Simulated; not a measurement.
Ionisation ladder of californium, from Cf to Cf3+. Each ion is in the ground configuration listed by NIST, and IE = E(next ion) - E(this ion). Method: Dirac Kohn-Sham, PBE, spin-unpolarised, spherical densities, finite nucleus; open shells fill j = l - 1/2 first; Fermi nuclear charge, rms radius 5.84 fm (estimated from 0.836 A^(1/3) + 0.57 fm); computed with a radial shooting solver on a logarithmic mesh with Libxc functionals.

| species | configuration | E (hartree) | IE, Delta-SCF (eV) | -e(HOMO) (eV) | HOMO | <r> HOMO (bohr) | IE, NIST (eV) | kind | error (eV) |
|---|---|---|---|---|---|---|---|---|---|
| Cf | [Rn] 5f10 7s2 | -33075.6518 | 6.592 | 3.082 | 5f7/2 | 1.24 | 6.282 | exp. | +0.310 |
| Cf+ | [Rn] 5f10 7s1 | -33075.4095 | 12.303 | 9.334 | 7s1/2 | 3.59 | 12.0 | semi-emp. | +0.303 |
| Cf2+ | [Rn] 5f10 | -33074.9574 | 24.270 | 17.257 | 5f7/2 | 1.21 | 22.4 | semi-emp. | +1.870 |
| Cf3+ | [Rn] 5f9 | -33074.0655 | 39.414 | 31.581 | 5f7/2 | 1.15 | 37.7 | semi-emp. | +1.714 |

Reference values: NIST Atomic Spectra Database (exp. = measured, semi-emp. = semi-empirical, theory = theoretical value adopted there). The ionisation energy per charge of the ion left behind rises most, in proportion, at Cf2+ ([Rn] 5f10), from 6.151 to 8.090 eV. Against the entries that are not theoretical the mean signed error is +5.1 % and the largest +8.3 %. Spin polarisation and multiplet splitting are left out, so open shells lie too high by an amount that depends on their filling.

Beside tabulated values, note that spin-unpolarised runs miss the spin-polarisation part of the exchange energy of open shells.

Timing: 5 timed runs behind this needed 0.19 to 2.8 s of wall time each (median 0.19 s), on one thread (processor not recorded).
